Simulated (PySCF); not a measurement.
A series of substituents X on one scaffold: formyl-X. Isolated molecules, 0 K electronic values unless said otherwise. One relaxed conformer stands for each flexible species; it need not be the lowest. Strings in code marks are SMILES.

Quantity: electronic energy of isomers of C2HNO relative to `N#CC=O`, in kcal/mol.

Level 1: M06-2X/def2-TZVP // B3LYP-D3(BJ)/def2-TZVP (PySCF)
Level 2: PBE-D3(BJ)/def2-TZVP // B3LYP-D3(BJ)/def2-TZVP (PySCF)
Level 3: PBE/6-31G* // B3LYP-D3(BJ)/def2-TZVP (PySCF)
Level 4: HF/STO-3G // B3LYP-D3(BJ)/def2-TZVP (PySCF)

| species | level 1 | level 2 | level 3 | level 4 |
|---|---|---|---|---|
| `[C-]#[N+]C=O` | 9.68 | 13.1 | 13.8 | 15.0 |
